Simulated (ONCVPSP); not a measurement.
## Pu (Z = 94), ONCV: configuration errors across variants

plutonium, optimised norm-conserving Vanderbilt (ONCV), made with ONCVPSP 4.0.1 (PBE, scalar-relativistic). Core [Xe] 4f14 5d10, reference 5f6 6s2 6p6 7s2. Waves: 6s+7s: rc 2.45 bohr, ncon 3, nbas 7, qcut 4.5 1/bohr, 2 projectors; 6p: rc 2.85 bohr, ncon 4, nbas 8, qcut 3.8 1/bohr, 3 projectors, debl 2.9 Ha; d scattering state at 0.33 Ha: rc 3.00 bohr, ncon 4, nbas 8, qcut 3.7 1/bohr, 2 projectors, debl 2.5 Ha; 5f: rc 1.50 bohr, ncon 3, nbas 8, qcut 9.9 1/bohr, 3 projectors, debl 2 Ha. Local part: polynomial inside 1.10 bohr (lpopt 5, dvloc0 0 Ha). Core correction: Teter function, fcfact 5, rcfact 1.75.

In the d channel the program set the typed energies aside and used 0.050, 2.550 Ha.

All-electron excitation energies from the reference (eV): (1) 5f6 6s2 6p6 7s1 6.329; (2) 5f6 6s2 6p6 7s0 18.049; (3) 5f6 6s2 6p6 6d1 7s1 2.557.

A true bound ghost makes a file unfit for plane-wave use even where its test errors are small: the radial tests pick states by their node count and pass the ghost by.

Errors AE − PS in meV (a dash: test not solved or not reliable):

| change | (1) | (2) | (3) | bound ghosts | GHOST(+) flags above zero |
| --- | --- | --- | --- | --- | --- |
| base | -8.5 | -49 | -1.3 | s | p, d |
| s: qcut 2.9; p: qcut 2.5; d: qcut 2.4; f: qcut 6.4 | -8.2 | -50 | +216 | s, d | p, f |
| s: qcut 3.3; p: qcut 2.8; d: qcut 2.7; f: qcut 7.3 | -8.1 | -48 | +109 | s | p, d |
| s: qcut 4; p: qcut 3.4; d: qcut 3.3; f: qcut 8.7 | -8.3 | -48 | +25 | s | p, d |
| s: qcut 5; p: qcut 4.3; d: qcut 4.2; f: qcut 11.1 | -8.5 | -49 | -11 | s | p, d |
| s: qcut 5.6; p: qcut 4.7; d: qcut 4.6; f: qcut 12.3 | -8.6 | -47 | -13 | s | p, d |
| s: qcut 6.1; p: qcut 5.1; d: qcut 5; f: qcut 13.4 | -8.7 | -48 | -13 | s | p, d |
| s: qcut 6.5; p: qcut 5.5; d: qcut 5.3; f: qcut 14.3 | -8.8 | -49 | -13 | s | p, d |

**Question.** Give the same row for: f: qcut 9.8.

**Answer.** -8.5, -49, +0.3; bound ghosts: s; GHOST(+) flags above zero: p, d.

Cost: 9 timed runs behind this took 7.7 to 8.4 s of wall time each (median 7.8 s), on one thread (processor not recorded).
